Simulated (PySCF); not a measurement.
Zero-point energy (kcal/mol) of eight molecules of H, C, N, O, S and their like: PBE-D3(BJ) beside PBE0-D3(BJ), computed with PySCF for isolated molecules in the bases named; differences from unrounded values. The eight are the first of their class met in an unordered collection, after screening for sound electronic states; none was chosen by its value. Each level has its own optimised geometry.

| molecule | basis | PBE0-D3(BJ) | PBE-D3(BJ) | difference |
|---|---|---|---|---|
| H₂S₂, SMILES SS | def2-TZVP | 11.64 | 11.14 | -0.50 |
| ethylene glycol (C2H6O2), SMILES OCCO | def2-SVP | 54.27 | 52.18 | -2.09 |
| C5H6O2, SMILES O[C@@H]1[C@H](O)[C@@H]1C#C | def2-SVP | 63.35 | 60.73 | -2.62 |
| C₆H₆O, SMILES C1=C[C@H]2C=C[C@@H]1O2 | def2-SVP | 65.85 | 63.30 | -2.56 |
| 4H-1,3,5-oxadiazine (C3H4N2O), SMILES C1OC=NCN=1 | def2-SVP | 47.97 | 45.90 | -2.08 |
| C5H6O2, SMILES C#CCC1OCO1 | def2-SVP | 63.78 | 61.07 | -2.71 |
| C₄H₂N₂, SMILES C#C/C=N/C#N | def2-SVP | 30.71 | 29.41 | -1.31 |
| C6H6O, SMILES C=C=C1C=CCO1 | def2-SVP | 64.16 | 61.66 | -2.49 |

PBE-D3(BJ) lies below PBE0-D3(BJ) in 8 and above it in 0 of the eight; the mean signed difference is -2.04 and the largest -2.71 kcal/mol.
